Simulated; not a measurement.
The input (input.yaml):

```yaml
crystal:
  periodic: [false, false, false]
  atoms:
    - { symbol: Ge, position_ang: [0.0, 0.0, 0.0] }
    - { symbol: F, position_ang: [0.0, 0.0, 2.03] }
    - { symbol: F, position_ang: [1.5842, 0.0, -0.5594] }
    - { symbol: H, position_ang: [-0.73, 1.2648, -0.5162] }
    - { symbol: F, position_ang: [-0.7913, -1.3709, -0.5594] }
    - { symbol: S, position_ang: [-2.4199, 0.0, 0.8041] }
    - { symbol: H, position_ang: [-3.1755, -0.8728, 0.0121] }
    - { symbol: H, position_ang: [-1.1972, 0.0, 1.926] }
basis:
  gaussian: { orbitals: def2-SVP }
hamiltonian:
  xc: pbe0
  dispersion: d4
relax:
  f_tol: 0.15
  max_steps: 25
  restrain:
    - { distance: [0, 5], at: 3.45, k: 30.0 }
    - { distance: [7, 1], at: 2.12, k: 30.0 }
    - { distance: [0, 1], at: 1.68, k: 30.0 }
    - { distance: [7, 5], at: 1.4, k: 30.0 }
```

Run as:

```bash
$ dft run input.yaml --threads 2 --pin off --max-ram 3072MiB --backend cpu --events-out ev --progress --plain --runs-dir out
```

Hardware: 2 threads of Arm Neoverse V2, on a shared host.

Problem. Roughly how long does this run take, and how much memory?

Solution. 39 s, with a peak of 0.25 GiB, for 10 ionic steps.
